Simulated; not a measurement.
All-electron atom: Rn XXXVI in [Kr] 4d10 4f5.

Calculated with a radial shooting solver on a logarithmic mesh with Libxc functionals: Dirac Kohn-Sham, BLYP, spin-unpolarised, spherical densities, finite nucleus; open shells fill j = l - 1/2 first; Fermi nuclear charge, rms radius 5.6915 fm.

Energy parts (eV):
part                       energy
total                  -624490.67
kinetic                 742872.76
electron-nucleus      -1523203.87
Hartree                 165973.29
exchange-correlation    -10132.86

Orbitals (lengths in bohr, moments of r in powers of bohr; <r^-3> diverges for s and p1/2):
\begin{tabular}{lrrr}
orbital & occ. & eigenvalue (eV) & <r^-3> \\ \hline
1s1/2 & 2 & -99681.84 & - \\
2s1/2 & 2 & -19210.86 & - \\
2p1/2 & 2 & -18543.88 & - \\
2p3/2 & 4 & -15792.42 & 27710 \\
3s1/2 & 2 & -5690.231 & - \\
3p1/2 & 2 & -5387.251 & - \\
3p3/2 & 4 & -4759.941 & 6742 \\
3d3/2 & 4 & -4266.752 & 1188 \\
3d5/2 & 6 & -4135.299 & 949.0 \\
4s1/2 & 2 & -2247.709 & - \\
4p1/2 & 2 & -2113.249 & - \\
4p3/2 & 4 & -1935.375 & 1954 \\
4d3/2 & 4 & -1718.355 & 330.7 \\
4d5/2 & 6 & -1682.901 & 260.1 \\
4f5/2 & 5 & -1410.320 & 66.61 \\
4f7/2 & 0 & -1400.455 & 63.27 \\
\end{tabular}

The highest occupied level is 4f5/2 at -1410.3 eV. Summed over all electrons, <r^2> = 3.901 bohr^2, which gives a Langevin (diamagnetic) susceptibility term of -3.09 x 10^-6 cm^3/mol.

Timing: the calculation behind this took 0.1 s on one thread (processor not recorded).
